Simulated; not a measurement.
Results of a calculation; reference values are marked as such.
Ionisation of neutral actinium, [Rn] 6d1 7s2, to Ac+, [Rn] 7s2, under several functionals. Dirac Kohn-Sham, spin-unpolarised, spherical densities, finite nucleus; open shells fill j = l - 1/2 first; a radial shooting solver on a logarithmic mesh with Libxc functionals. The NIST Atomic Spectra Database gives 5.380 eV (measured). Rank these functionals by the error of their Delta-SCF ionisation energy: SOGGA; exchange-only B88; BLYP; RPBE; BP86; LDA (Slater exchange, VWN5 correlation); exchange-only LDA; PBEsol.

Answer. From best to worst: PBEsol 5.371 eV (-0.010); SOGGA 5.288 eV (-0.092); RPBE 5.287 eV (-0.093); BP86 5.473 eV (+0.093); LDA (Slater exchange, VWN5 correlation) 5.497 eV (+0.117); BLYP 5.162 eV (-0.219); exchange-only B88 4.545 eV (-0.835); exchange-only LDA 4.480 eV (-0.901). Spin polarisation and multiplet splitting are left out, so open shells lie too high by an amount that depends on their filling.

Beside tabulated values, note that spin-unpolarised runs miss the spin-polarisation part of the exchange energy of open shells.

Run times: 16 timed runs behind this took 0.23 to 0.28 s of wall time each (median 0.24 s), on one thread (processor not recorded).
